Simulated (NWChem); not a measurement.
Species: C2H5FOSi; SMILES O1[SiH2][C@H](F)C1

```xyz
10

F      0.2794     1.9111     0.2905
C      0.0073     0.8106    -0.4841
C     -1.2760     0.0627    -0.0650
O     -0.7759    -1.2409     0.2649
Si     0.8466    -0.8361    -0.0006
H      0.0145     1.1147    -1.5436
H     -2.0352    -0.0115    -0.8623
H     -1.7294     0.5578     0.8117
H      1.7001    -0.8084     1.2212
H      1.5027    -1.6591    -1.0581
```
Atoms are numbered in this order, from 1.

Computed with NWChem. Structure relaxed at the PBE0/def2-SVP level. Total energies of different functionals are on different scales.

```json
[
 {"level": "PBE/def2-TZVP", "energy (Ha)": "-543.4566", "highest occupied level (eV)": "-6.59", "orbital gap (eV)": "5.19", "dipole (D)": "1.17", "relative time": "1"},
 {"level": "B3LYP/def2-TZVP", "energy (Ha)": "-543.9103", "highest occupied level (eV)": "-7.87", "orbital gap (eV)": "7.12", "dipole (D)": "1.29", "relative time": "1"},
 {"level": "PBE0/def2-TZVP", "energy (Ha)": "-543.4942", "highest occupied level (eV)": "-8.07", "orbital gap (eV)": "7.55", "dipole (D)": "1.27", "relative time": "1"},
 {"level": "BLYP/def2-TZVP", "energy (Ha)": "-543.8232", "highest occupied level (eV)": "-6.51", "orbital gap (eV)": "5.23", "dipole (D)": "1.21", "relative time": "2"},
 {"level": "TPSSh/def2-TZVP", "energy (Ha)": "-543.9109", "highest occupied level (eV)": "-7.31", "orbital gap (eV)": "6.47", "dipole (D)": "1.23", "relative time": "1"},
 {"level": "CAM-B3LYP/def2-TZVP", "energy (Ha)": "-543.8044", "highest occupied level (eV)": "-9.51", "orbital gap (eV)": "9.97", "dipole (D)": "1.33", "relative time": "9"}
]
```

Relative times are rough (shared machine, one core).
